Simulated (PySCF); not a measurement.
## From computed data to an observable: chemical shift, span and skew from a shielding tensor

Ga(F)2(Cl)(NH3) (ClF2GaH3N), SMILES N.[Ga]([F])([Cl])[F] (of its parts, which are bonded in the computed structure), neutral, multiplicity 1. Atoms are numbered in the order given.

```xyz
8

Ga     0.1969     0.1916     0.0000
F      0.7692     0.9360     1.4865
F      0.7692     0.9360    -1.4865
Cl    -0.1126    -1.9357     0.0000
N     -1.7073     0.9686     0.0000
H     -2.4187     0.2364     0.0000
H     -1.8332     1.5508    -0.8300
H     -1.8332     1.5508     0.8300
```
Charge 0, spin multiplicity 1.

The structure is a stationary point at PBE0-D3(BJ)/def2-SVP. The structure was generated by enumeration; whether it is a known compound was not checked.

GIAO shieldings from PBE/pcSseg-1 (PySCF), non-relativistic, no solvent. The symmetric part of the tensor of F2 has the principal values 282.2, 307.4, 409.3 ppm. The same nucleus in CFCl3 has σ = 133.6 ppm at this level (PySCF, at its B3LYP-D3(BJ)/def2-TZVP geometry). Without spin–orbit terms, shifts of atoms bonded to Cl or Br come out too high.

### Question
Work out the isotropic shielding, the ¹⁹F shift against CFCl3, the span and the skew.

### Answer

σ(iso) = (σ11 + σ22 + σ33)/3 = 333.0 ppm. δ = σ(ref) − σ(iso) = 133.6 − (333.0) = -199.4 ppm.
Span Ω = σ33 − σ11 = 127.1 ppm. Skew κ = 3(σ(iso) − σ22)/Ω = 0.60. Tumbling in solution averages the tensor to δ; in a static solid the shielding alone would spread this spin-1/2 line over Ω.
